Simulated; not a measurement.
Kinetic energies: the exact non-interacting value of the Kohn-Sham orbitals and orbital-free approximations, as 100 (|E| - |E exact|)/|E exact|, negative where the magnitude is too small. Species: B3+ [He]; Mg2+ [Ne]; Og [Rn] 5f14 6d10 7s2 7p6. All-electron calculation, non-relativistic Kohn-Sham, exchange-only B88, spin-polarised, spherical densities, point nucleus. Program: a radial shooting solver on a logarithmic mesh with Libxc functionals. Every spin shell is full or empty, so the densities are truly spherical. Functionals are evaluated on that one density, not self-consistently.

| functional | B3+ | Mg2+ | Og |
|---|---|---|---|
| exact (hartree) | 21.9700 | 198.833 | 46324.4 |
| Thomas-Fermi | -9.17 | -7.93 | -4.08 |
| TF + vW | +90.83 | +58.67 | +26.98 |
| APBEK | +1.38 | +0.21 | +0.04 |
| revAPBEK | +2.27 | +0.64 | +0.15 |
| Perdew 92 | +1.97 | -0.51 | -0.62 |
| Pearson | -3.02 | -1.99 | -0.74 |
| DePristo-Kress | +2.00 | -0.02 | -0.22 |
| Ernzerhof | +5.65 | +0.32 | -0.46 |

Cost: 3 timed runs behind this needed 0.1 to 0.52 s of wall time each, on one thread (processor not recorded).
